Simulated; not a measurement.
Reactions of `[SiH3][O][Zn][Cl]`.

Calculated with an electronic-structure code (gas phase, PBE0-D4/def2-TZVP geometries, no zero-point term in ΔE). CCSD(T)/CBS is the MP2 limit (def2-TZVPP, def2-QZVPP) plus CCSD(T) − MP2 in def2-TZVPP, frozen cores. This one scheme is used for every species. DFT in def2-TZVPP. B3LYP here is the variant with VWN-RPA as its local correlation; programs differ in this. For Br, Ga, Ge outer-core shells are correlated without core-valence functions, which leaves a few kJ/mol of doubt a bond. Scalar relativity is left out up to krypton. Each species was taken in one conformer, which may not be the lowest.

| reaction | CCSD(T)/CBS(def2) (kJ/mol) |
| --- | --- |
| `[SiH3][O][Zn][Cl]` + `CCOC(F)(F)F` → `FC(F)(F)O[SiH3]` + `CC[O][Zn][Cl]` | 47 |
| `[SiH3][O][Zn][Cl]` + `CN(C)[Si]Cl` → `C[N](C)[Zn][O][SiH3]` + `Cl[Si]Cl` | 126 |
| `[SiH3][O][Zn][Cl]` + `O[SiH3]` → `[SiH3][O][Zn][O][SiH3]` + HCl | ? |
| `[SiH3][O][Zn][Cl]` + `C[CH2][AlH][Br]` → `[SiH3][CH2][AlH][Br]` + `C[O][Zn][Cl]` | 148 |
| `[SiH3][O][Zn][Cl]` + `C[O][Ga]([SH])[Br]` → `[Cl][Zn][Br]` + `C[O][Ga]([SH])[O][SiH3]` | ? |
| `[SiH3][O][Zn][Cl]` + `CCCCBr` → `[SiH3]CCBr` + `CC[O][Zn][Cl]` | ? |
| `[SiH3][O][Zn][Cl]` + `C[N](C)[Ge][OH]` → `C[N](C)[Zn][Cl]` + `[OH][Ge][O][SiH3]` | 18 |
| `[SiH3][O][Zn][Cl]` + `F[Si]1(Cl)CO1` → `[F][Zn][Cl]` + `[SiH3]O[Si]1(Cl)CO1` | 3 |
| `[SiH3][O][Zn][Cl]` + `C=CCCC` → `C[CH2][Zn][Cl]` + `C=CCO[SiH3]` | 129 |
| `[SiH3][O][Zn][Cl]` + `N#C[SiH3]` → `[SiH3][O][ZnH]` + `N#C[SiH2]Cl` | 35 |

Q: Fill in the missing values. (Best estimate.)

A: Computed: `[SiH3][O][Zn][Cl]` + `O[SiH3]` → `[SiH3][O][Zn][O][SiH3]` + HCl: +72.7 kJ/mol; `[SiH3][O][Zn][Cl]` + `C[O][Ga]([SH])[Br]` → `[Cl][Zn][Br]` + `C[O][Ga]([SH])[O][SiH3]`: -30.3 kJ/mol; `[SiH3][O][Zn][Cl]` + `CCCCBr` → `[SiH3]CCBr` + `CC[O][Zn][Cl]`: +171.0 kJ/mol.

Largest T1 diagnostic: 0.016, for `[SiH3][O][ZnH]`.

Wall times of runs on species here (2 to 15 atoms): PBE0-D4/def2-TZVPP single point (30 runs), 0.2 to 15 s each on 2 to 8 threads, plus one NVIDIA H100 GPU for 5 of the runs; PBE0-D4/def2-TZVP vibrational analysis (26 runs), 1.5 s to 3.3 min each on 2 to 8 threads, plus one NVIDIA H100 GPU for 5 of the runs. They ran on various AMD EPYC, Arm Neoverse and Intel Xeon processors (where recorded). Some hosts and some GPUs were shared, and the program was a development build.
